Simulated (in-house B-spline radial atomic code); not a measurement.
Successive ionisation energies of protactinium; each step leads to the configuration of the next row (after the last: [Ar] 3d10 4s1). Dirac energy differences include first-order Breit, QED and recoil terms. NIST's values go from ground level to ground level; the uncertainty of those that are theory runs from under 0.1 % in few-electron ions to several per cent in heavy many-electron ones. Computed with an all-electron radial atomic-structure program (B-spline basis): Dirac-Hartree-Fock, jj configuration that fills j = l - 1/2 first, finite nuclei.

A number in brackets counts the electrons of a j subshell.

```tsv
ion	configuration	ionisation energy (eV)	tabulated value (eV)	computed minus tabulated (eV)	highest orbital	largest mean radius (bohr)
Pa52+	[Kr] 4d3/2(3)	3041.9	3040	2	4d3/2	0.32034
Pa53+	[Kr] 4d3/2(2)	3116.9	3119	-2	4d3/2	0.31889
Pa54+	[Kr] 4d3/2(1)	3192.6	3193	0	4d3/2	0.31744
Pa55+	[Ar] 3d10 4s2 4p6	3487.5	3488	0	4p3/2	0.31601
Pa56+	[Ar] 3d10 4s2 4p1/2(2) 4p3/2(3)	?	?	?	?	?
Pa57+	[Ar] 3d10 4s2 4p1/2(2) 4p3/2(2)	3634.8	3637	-2	4p3/2	0.31319
Pa58+	[Ar] 3d10 4s2 4p1/2(2) 4p3/2(1)	?	?	?	?	?
Pa59+	[Ar] 3d10 4s2 4p1/2(2)	?	?	?	?	?
Pa60+	[Ar] 3d10 4s2 4p1/2(1)	4160.6	4161	0	4p1/2	0.29133
Pa61+	[Ar] 3d10 4s2	4370.1	4370	0	4s1/2	0.29035
```

**Question.** Fill in the row of Pa56+.

**Answer.** ionisation energy (eV): 3561.0; tabulated value (eV): 3558; computed minus tabulated (eV): 3; highest orbital: 4p3/2; largest mean radius (bohr): 0.31451.

**Question.** Fill in the row of Pa58+.

**Answer.** ionisation energy (eV): 3709.2; tabulated value (eV): 3709; computed minus tabulated (eV): 0; highest orbital: 4p3/2; largest mean radius (bohr): 0.31188.

**Question.** Fill in the row of Pa59+.

**Answer.** ionisation energy (eV): 4076.4; tabulated value (eV): 4077; computed minus tabulated (eV): -1; highest orbital: 4p1/2; largest mean radius (bohr): 0.29232.

Time and hardware: 11 timed runs behind this took 0.3 to 0.87 s of wall time each (median 0.5 s), on one thread (processor not recorded).
